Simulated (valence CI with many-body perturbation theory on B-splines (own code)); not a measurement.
**Cm⁹⁰⁺ in brief**

Calculated by relativistic CI+MBPT: four valence electrons over a frozen Dirac-Fock core [He], radial functions for each j: 9 s, 9 p, 8 d, 6 f, 3 g, 1 h, with the one-electron correlation potential Σ1 (screened to all orders), the two-electron term Σ2, the three-electron term Σ3, Breit, model QED; selected single and double excitations, second order for the rest (own B-spline code, finite nucleus).

No measured spectrum was set against this ion. As an estimate, large intervals hold to a few tenths of a per cent, small ones and those within an open d or f shell to about a per cent.

Levels are named by their leading jj configuration (3d3/2^4 stands for four electrons in 3d with j = 3/2), which in mixed levels can hold well under half, so a name can repeat and another be missing.

Rates and lifetimes use the calculated energies. Strong lines usually hold to 10 to 20 %, long lifetimes can be off by a factor of two.

Problem. What is the ground level?

Solution. (2s^2 2p1/2^2) J=0, composition 67 % 2s²2p² ³P + 33 % 2s²2p² ¹S.

Problem. Name the longest-lived excited levels whose lifetime is computed, and their main decay.

Solution. (2s^2 2p1/2 2p3/2) J=2 at 4950 eV lives 86.3 ps, mostly by E2 to (2s^2 2p1/2^2) J=0; (2s 2p1/2^2 2p3/2) J=2 at 5410 eV lives 14.7 ps, mostly by E1 to (2s^2 2p1/2 2p3/2) J=1; (2s^2 2p1/2 2p3/2) J=1 at 4934 eV lives 1.48 ps, mostly by M1 to (2s^2 2p1/2^2) J=0.

Problem. Among levels below 22366 eV, which E1 lines absorb most strongly from the ground level?

Solution. to (2s^2 2p1/2 3d3/2) J=1 at 0.05757 nm, f = 0.940; to (2s 2p1/2^2 2p3/2) J=1 at 0.2239 nm, f = 0.440; to (2s 2p1/2^2 3p1/2) J=1 at 0.06082 nm, f = 0.286.

Problem. Where does the other parity begin?

Solution. At (2s 2p1/2^2 2p3/2) J=2, 5410 eV.

Problem. How well does LS coupling describe the low levels?

Solution. Among the lowest 20 levels the leading LS term, summed over configurations, holds 69 % on average. For single configurations the figures are 69 % in LS and 100 % in jj coupling. Terms mix most in the J = 1 level at 5538 eV, where the leading one holds 32 %.

Problem. What are the static dipole polarisabilities of the lowest levels?

Solution. (2s^2 2p1/2^2) J=0 1.41e-05 bohr³, of which the core gives 5.74e-08.

Problem. What is the ionisation energy?

Solution. 34587 eV; NIST lists 34600 ± 300 eV (theoretical).

Cost: the calculation behind this needed 32 s (wall time) on one thread of Arm Neoverse N1. The host was shared, so the time is rough.
